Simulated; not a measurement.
The americium ion Am64+, 31 electrons, occupied as [Ar] 3d10 4s2 4p1.

Calculated with a radial shooting solver on a logarithmic mesh with Libxc functionals: Dirac Kohn-Sham, BLYP, spin-unpolarised, spherical densities, finite nucleus; open shells fill j = l - 1/2 first; Fermi nuclear charge, rms radius 5.9048 fm.

Energy parts (hartree):
| part | energy |
|---|---|
| total | -26912.7394 |
| kinetic | 34274.2443 |
| electron-nucleus | -65046.0967 |
| Hartree | 4209.2801 |
| exchange-correlation | -350.1671 |

Orbitals (lengths in bohr, moments of r in powers of bohr; r(90%) holds 90 % of the orbital's charge):
| orbital | occ. | eigenvalue (hartree) | <1/r> | <r^4> | r(90%) | small-component weight |
|---|---|---|---|---|---|---|
| 1s1/2 | 2 | -4746.484 | 129.8 | 1.651e-07 | 0.0242 | 1.37e-01 |
| 2s1/2 | 2 | -1016.160 | 33.14 | 0.00002181 | 0.0851 | 3.27e-02 |
| 2p1/2 | 2 | -987.9073 | 33.14 | 0.00001230 | 0.0735 | 3.29e-02 |
| 2p3/2 | 4 | -821.9446 | 23.71 | 0.00002444 | 0.0875 | 2.74e-02 |
| 3s1/2 | 2 | -361.0057 | 12.26 | 0.0007191 | 0.203 | 1.17e-02 |
| 3p1/2 | 2 | -348.3755 | 12.17 | 0.0005989 | 0.195 | 1.16e-02 |
| 3p3/2 | 4 | -308.1300 | 9.675 | 0.0009580 | 0.219 | 1.01e-02 |
| 3d3/2 | 4 | -288.7499 | 9.550 | 0.0005841 | 0.194 | 9.93e-03 |
| 3d5/2 | 6 | -280.5767 | 9.064 | 0.0006661 | 0.201 | 9.56e-03 |
| 4s1/2 | 2 | -178.4930 | 5.948 | 0.009741 | 0.386 | 5.42e-03 |
| 4p1/2 | 1 | -172.8978 | 5.876 | 0.009251 | 0.382 | 5.34e-03 |
| 4p3/2 | 0 | -158.7161 | 4.993 | 0.01302 | 0.416 | 4.85e-03 |

The highest occupied level is 4p1/2 at -4704.8 eV. The density falls to 0.001 e/bohr^3 at r = 0.69 bohr.

Time and hardware: the calculation behind this needed 0.09 s of wall time on one thread (processor not recorded).
